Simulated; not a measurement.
Program: an electronic-structure code. Geometries: PBE0-D4/def2-TZVP. ΔE: electronic, gas phase. CCSD(T)/CBS is the MP2 limit (def2-TZVPP, def2-QZVPP) plus CCSD(T) − MP2 in def2-TZVPP, frozen cores. This one scheme is used for every species. Each species was taken in one conformer, which may not be the lowest.

`OC(Cl)O[SiH3]` + `CB(N)O` → `CB(N)O[SiH3]` + `OC(O)Cl`  (ligand exchange at the Si–O bond)

```
        species  SCS-MP2/def2-QZVPP energy (Eh)
`OC(Cl)O[SiH3]`                      -940.14239
       `CB(N)O`                      -196.35365
 `CB(N)O[SiH3]`                      -486.64710
      `OC(O)Cl`                      -649.85091
```

**Question.** Work out ΔE.

**Answer.** ΔE = (-486.64710) + (-649.85091) − (-940.14239) − (-196.35365) = -0.00197 Eh = -1.2 kcal/mol. CCSD(T)/CBS gives -1.3 kcal/mol.

Largest T1 diagnostic among the species: 0.012.

Leaving LDA and LC-ωPBE aside and taking each functional with its dispersion term where it has one, the values, not all of them listed here, spread over 0.9 kcal/mol, from B97M-V to revPBE-D4. At CCSD(T), def2-SVP lies +0.8 kcal/mol from the extrapolated value and def2-TZVPP +0.0 kcal/mol.

Wall times of runs on species here (7 to 13 atoms): revPBE-D4/def2-TZVPP single point (4 runs), 1.5 to 2.4 s each; PBE0-D4/def2-TZVP vibrational analysis (4 runs), 63 s to 2.8 min each. They ran on 2 to 4 threads of Arm Neoverse V1 or Arm Neoverse V2 (where recorded). Some hosts were shared with other jobs. The program was a development build.
